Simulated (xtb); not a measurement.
C6H5O, charge -1, singlet, geometry from GFN2-xTB (a state made from the parent by changing its charge). Base run: GFN2-xTB run with xtb.

Input for xtb:
```
$ xtb mol.xyz --gfn 2 --chrg -1 --json

# file mol.xyz
12

O      2.18772998     0.77056568     0.14399269
C      1.00035485     0.35234655     0.06584167
C     -0.04515596     1.09306027    -0.57422134
C     -1.33445772     0.62980775    -0.65437662
C     -1.69626729    -0.59746192    -0.11164545
C     -0.71393632    -1.35129632     0.51955478
C      0.58051804    -0.90449420     0.60945797
H      0.21270579     2.05532444    -1.00614464
H     -2.09237270     1.23364712    -1.15282369
H     -2.71799632    -0.95733692    -0.17889393
H     -0.98055295    -2.31599781     0.95056891
H      1.33004280    -1.51193511     1.10768575
```

Variants of this job, named by their change:

| change | ΔE vs base (kJ/mol) | HOMO-LUMO gap (eV) | G_solv (kcal/mol) | SCF cycles |
|---|---|---|---|---|
| base | 0.00 | 3.26 | - | 12 |
| alpb = cs2 | [?] | [?] | [?] | 11 |
| etemp = 1000 | 0.00 | 3.26 | - | 12 |
| gbsa = toluene | [?] | [?] | [?] | 12 |
| acc = 30 | 0.00 | 3.25 | - | 8 |
| acc = 0.1 | 0.00 | 3.26 | - | 13 |
| etemp = 3000 | -0.23 | 3.26 | - | 12 |
| etemp = 5000 | -5.20 | 3.31 | - | 12 |

Task: Fill in the missing entries.

Result: 
- alpb = cs2, ΔE vs base (kJ/mol): -165.7
- alpb = cs2, HOMO-LUMO gap (eV): 3.35
- alpb = cs2, G_solv (kcal/mol): -40.10
- gbsa = toluene, ΔE vs base (kJ/mol): -218.0
- gbsa = toluene, HOMO-LUMO gap (eV): 3.40
- gbsa = toluene, G_solv (kcal/mol): -53.58

ALPB and GBSA are two models with their own fitted parameters for each solvent, which aren't always the measured dielectric constant.
